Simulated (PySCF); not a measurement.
Mg(F)(OSiH3) (FH3MgOSi), SMILES [F][Mg][O][SiH3]. Heavy atoms are numbered as in [Mg:1]([F:2])[O:3][SiH3:4]. Hydrogens are named by the atom that carries them.

Geometry optimised at PBE0-D3(BJ)/def2-SVP. One conformer was computed; it need not be the lowest.

All values below come from r2SCAN/def2-TZVPD run with PySCF.

ESP charges are fitted to the potential on shells at 1.4 to 2.0 van der Waals radii. Atomic charges (e), one atom of each kind:

| atom | ESP fit | IAO | meta-Löwdin |
|---|---|---|---|
| Mg1 | 1.24 | ? | 1.69 |
| F2 | -0.64 | ? | -0.86 |
| O3 | -0.68 | ? | -1.17 |
| Si4 (SiH3) | 0.32 | 0.89 | 0.75 |
| H on Si4 | -0.08 | -0.17 | -0.14 |

### Question
Complete the blanks. (An estimate is asked for; the answer gives what the named calculation found.)

### Answer

- Mg1, IAO: 1.75
- F2, IAO: -0.89
- O3, IAO: -1.23
